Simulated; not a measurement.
All-electron atom: Ne2+ in [He] 2s2 2p4.

All-electron calculation, non-relativistic Kohn-Sham, OLYP, spin-unpolarised, spherical densities, point nucleus. Program: a radial shooting solver on a logarithmic mesh with Libxc functionals.

Energy parts (eV):
total: -3443.127
kinetic: 3436.744
electron-nucleus: -7967.400
Hartree: 1392.386
exchange-correlation: -304.857

Orbitals (lengths in bohr, moments of r in powers of bohr; <r^-3> diverges for s and p1/2):
orbital	occ.	eigenvalue (eV)	<1/r>	<r>	<r^-3>
1s	2	-880.6900	9.612	0.1580	-
2s	2	-78.3990	1.758	0.8278	-
2p	4	-54.9703	1.635	0.8119	14.45

The highest occupied level is 2p at -54.970 eV. The density falls to 0.001 e/bohr^3 at r = 2.39 bohr.

Cost: the run behind this took 0.04 s (wall time) on one thread (processor not recorded).
